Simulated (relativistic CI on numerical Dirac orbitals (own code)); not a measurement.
**Inner-shell lines of At51+**

Calculated at this level of theory: Dirac-Coulomb-Breit CI, orbitals from a KLI potential per configuration, model QED (radiative potential, 1s self-energy scaled to tabulated hydrogen-like ionisation energies), valence Slater integrals scaled by 0.9 (own radial code, finite nucleus).

Configurations in the expansion (outside the closed core [Ne] 3s2 3d10): 3p6 4s2 4p4, 3p5 4s2 4p4 4d, 3p5 4s2 4p4 5s, 3p5 4s2 4p4 5d, 3p6 4s 4p5, 3p5 4s 4p5 5d, 3p5 4s 4p5 5s. Levels of other configurations are missing.

The table holds the strongest lines. The upper levels have an inner-shell vacancy. Auger decay, open to those above the ionisation limit, is not computed, and radiative decays to configurations outside the model are missing too. Absolute energies can be off by a few tenths of a per cent, and at this charge the scaling can make term splittings too narrow, so close lines can change order. LS names give the leading component, which can be well under half, for lower levels too. Brackets number the levels in order of energy.

```tsv
E (eV)	Upper	Lower	A (s⁻¹)	gA (s⁻¹)
3287.2	3p5 4s2 4p4 4d 3D°_3 [34]	3p6 4s2 4p4 3P_2 [1]	1.86e+14	1.30e+15
3290.5	3p5 4s2 4p4 4d 1P°_1 [39]	3p6 4s2 4p4 1S_0 [2]	1.07e+14	3.21e+14
3290.8	3p5 4s2 4p4 4d 3D°_2 [82]	3p6 4s2 4p4 3P_1 [3]	1.44e+14	7.21e+14
3291.6	3p5 4s2 4p4 4d 1F°_3 [90]	3p6 4s2 4p4 1D_2 [4]	1.81e+14	1.27e+15
3292.5	3p5 4s2 4p4 4d 1P°_1 [91]	3p6 4s2 4p4 1D_2 [4]	1.12e+14	3.37e+14
3294.6	3p5 4s2 4p4 4d 3D°_1 [110]	3p6 4s2 4p4 3P_0 [7]	2.04e+14	6.13e+14
3295.4	3p5 4s2 4p4 4d 3D°_1 [88]	3p6 4s2 4p4 3P_1 [3]	1.61e+14	4.83e+14
3295.6	3p5 4s2 4p4 4d 1D°_2 [95]	3p6 4s2 4p4 1D_2 [4]	1.66e+14	8.31e+14
3295.7	3p5 4s2 4p4 4d 3P°_2 [37]	3p6 4s2 4p4 3P_2 [1]	1.16e+14	5.81e+14
3857.3	3p5 4s2 4p4 4d 3P°_2 [116]	3p6 4s2 4p4 3P_2 [1]	8.00e+13	4.00e+14
3859.6	3p5 4s2 4p4 4d 3G°_3 [141]	3p6 4s2 4p4 1D_2 [4]	8.52e+13	5.96e+14
3859.7	3p5 4s2 4p4 4d 3D°_3 [119]	3p6 4s2 4p4 3P_2 [1]	8.70e+13	6.09e+14
3861.9	3p5 4s2 4p4 4d 3D°_2 [140]	3p6 4s2 4p4 3P_1 [3]	5.66e+13	2.83e+14
3872.1	3p5 4s2 4p4 4d 3P°_2 [144]	3p6 4s2 4p4 1D_2 [4]	5.66e+13	2.83e+14
4363.8	3p5 4s2 4p4 5d 3D°_3 [212]	3p6 4s2 4p4 3P_2 [1]	7.11e+13	4.98e+14
4364.9	3p5 4s2 4p4 5d 3P°_2 [218]	3p6 4s2 4p4 3P_2 [1]	8.18e+13	4.09e+14
4368.9	3p5 4s2 4p4 5d 1D°_2 [286]	3p6 4s2 4p4 1D_2 [4]	5.68e+13	2.84e+14
4375.7	3p5 4s 4p5 5d 1D_2 [367]	3p6 4s 4p5 1P°_1 [6]	5.72e+13	2.86e+14
4377.8	3p5 4s2 4p4 5d 3D°_3 [297]	3p6 4s2 4p4 1D_2 [4]	4.41e+13	3.09e+14
4961.7	3p5 4s2 4p4 5d 3D°_3 [422]	3p6 4s2 4p4 3P_2 [1]	4.00e+13	2.80e+14
```

Cost: the calculation behind this took 2.2 s of wall time on one thread (processor not recorded).
